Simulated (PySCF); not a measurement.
## 19F chemical shifts

Theoretical values (PySCF 2.14): structure optimised with GFN2-xTB, shielding tensors at PBE0/pcSseg-1 (GIAO). Gas phase, rapidly exchanging positions averaged, single conformer, no relativistic terms.

Shieldings were converted by a linear fit to measured shifts: 19F (scatter 6.0 ppm rms, 7.0 ppm with the 5 outliers that the fit left out vs CFCl3, solution or neat liquid, with a term for F on sp3 carbon). A few per cent of atoms miss by over 2 rms, more outside the fitted compound classes.

(1) Give the 19F shifts of `C=C(C)[C@@H]1[SiH2]/C(=C\C)[C@H]1F`.

(2) Order these by 19F shift, lowest first.
A. C/C=C1\[SiH2][C@@H](C2CC2)[C@@H]1F
B. CC#C/C(=C\[SiH2]CF)CC
C. C=C([SiH3])SC(F)F
D. FC(Cl)(Cl)[C@@H]1CO1

Results:

(1) 
```tsv
compound	environment	δ (ppm)
C=C(C)[C@@H]1[SiH2]/C(=C\C)[C@H]1F	fluorine on an sp3 carbon	-146.0
```

(2) B (-263.9 ppm, fluorine on an sp3 carbon), A (-149.0 ppm, fluorine on an sp3 carbon), C (-86.4 ppm, fluorine of a CF2 group), D (-46.6 ppm, fluorine on an sp3 carbon).

Run times: 5 timed runs behind this (PBE0/pcSseg-1 NMR shielding; inputs of 10 to 23 atoms) took 27 s to 1.8 min of wall time each (median 81 s), on one thread of Arm Neoverse N1 or Arm Neoverse V1. The hosts were shared, so the times are rough.
